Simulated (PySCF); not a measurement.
Calculated properties of `CO[C@@H](CC#N)[Si@@H](N)O[SiH3]`

C4H12N2O2Si2.
SMILES with atom numbers: `[CH3:1][O:2][C@@H:3]([CH2:4][C:5]#[N:6])[Si@@H:7]([NH2:8])[O:9][SiH3:10]` (hydrogens: H11, H12, H13 on C1; H14 on C3; H15, H16 on C4; H17 on Si7; H18, H19 on N8; H20, H21, H22 on Si10)

Among its groups: nitrile, ether, Si–H bond, siloxane link and C–Si bond.

From GFN2-xTB geometry:

```
Point group of the GFN2-xTB geometry                  : C1
Rotational constants A, B, C of the GFN2-xTB geometry : 1.273, 0.600, 0.441 GHz
```

From PBE0/pcSseg-1 ground state and GIAO shieldings, non-relativistic (PySCF):

```
Dipole moment                                               : 3.81 D
HOMO energy                                                 : -7.51 eV
LUMO energy                                                 : 0.09 eV
HOMO–LUMO gap                                               : 7.60 eV
Lowest Hirshfeld atomic charge                              : -0.32 e on N8
Highest Hirshfeld atomic charge                             : +0.44 e on Si7
13C chemical shifts (computed TMS as zero) by class         : 127.7 (C5), 77.8 (C3), 63.2 (C1), 18.8 (C4) ppm
1H chemical shifts (computed TMS as zero) by class          : 5.20 (H20/H21/H22), 4.89 (H17), 3.93 (H11/H12/H13), 3.31 (H14), 2.49 (H16), 2.24 (H15), 0.82 (H18/H19) ppm
Isotropic shieldings of nuclei other than C and H, by class : -35 (N6), 245 (N8), 306 (O2), 306 (O9), 381 (Si7), 393 (Si10) ppm
Mayer bond orders between heavy atoms                       : C1–O2 0.91, O2–C3 0.90, C3–C4 0.99, C4–C5 1.03, C5–N6 3.04, C3–Si7 0.79, Si7–N8 1.07, Si7–O9 0.93, O9–Si10 0.92
```

Monoisotopic mass (most abundant isotopes): 176.0437 u.

The dipole matches unit charges of opposite sign 0.79 Å apart (1 e·Å = 4.8032 D). With B = h/(8π²I), that is 505.379 GHz u Å² over I, the principal moments of inertia are 397.1, 841.9 and 1145.4 u Å² (most abundant isotopes); the inertial defect Ic − Ia − Ib is -93.6 u Å² (zero for a rigid planar frame, negative otherwise). The rotational constants make it an asymmetric top with κ = (2B − A − C)/(A − C) = -0.62, nearer the prolate limit (−1). A dipole of 3.81 D is allowed in C1, and pure rotational transitions are dipole-allowed.

Geometry: GFN2-xTB, one conformer, isolated molecule. NMR classes are plain means over equivalent atoms (diastereotopic ones count apart unless rotation or inversion swaps them), as if these changed places fast; in this geometry the members of some classes differ.

For the NMR shielding job (PBE0/pcSseg-1), on one thread, Arm Neoverse N1 (aarch64), shared host with 64 logical CPUs at a one-minute load of 64, this took 2.1 min and 1.1 GiB of memory at its peak.
